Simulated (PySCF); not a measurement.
**Finite-field polarisability of Rh+ (rhodium, charge +1)**

[Kr] 4d8, high-spin 3F determinant. Computed with PySCF 2.14 in def2-TZVPPD with the def2 core potential (28 electrons), with a scalar-relativistic core potential. Frozen: 4s2 4p6. Energy changes in a uniform field (μhartree):

```tsv
axis	F (au)	HF	MP2	CCSD	CCSD(T)
x	0.0047	-101.904	-108.687	-107.836	-109.665
x	0.0094	-407.735	-434.901	-431.495	-438.824
y	0.0047	-101.904	-108.687	-107.836	-109.665
y	0.0094	-407.735	-434.901	-431.495	-438.824
z	0.0047	-101.904	-108.687	-107.836	-109.665
z	0.0094	-407.735	-434.901	-431.495	-438.824
```

(1) Derive α along x at CCSD(T) from the two fields.

(2) And the mean polarisability at each level?

Results:

(1) With ΔE = −αF²/2 − γF⁴/24, α = −(16 ΔE(F) − ΔE(2F))/(6F²) = 9.928 bohr³.

(2) HF 9.225, MP2 9.839, CCSD 9.762, CCSD(T) 9.928 bohr³.
